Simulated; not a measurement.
Correlation energies from several functionals, in hartree. Species: No49+ [Kr] 4d10 4f7; Yb [Xe] 4f14 6s2. All-electron calculation, non-relativistic Kohn-Sham, exchange-only B88, spin-polarised, spherical densities, point nucleus. Program: a radial shooting solver on a logarithmic mesh with Libxc functionals. Every spin shell is full or empty, so the densities are truly spherical. Functionals are evaluated on that one density, not self-consistently.

functional    No49+       Yb
PW92        -6.7322  -7.1073
Wigner      -2.8687  -3.7641
Chachiyo    -6.6751  -7.0254
LYP         -3.0544  -3.7345
PW91        -3.8900  -4.4324
OP (B88)    -3.0619  -3.6456
TPSS        -3.5180  -4.1251
revTPSS     -3.5351  -4.1653
r2SCAN      -3.5114  -4.2140
B95         -4.8555  -5.1130
Tao-Mo      -3.4381  -4.0257

Time and hardware: of two timed runs behind this, the shorter took 0.18 s of wall time and the longer 0.3 s, on one thread (processor not recorded).
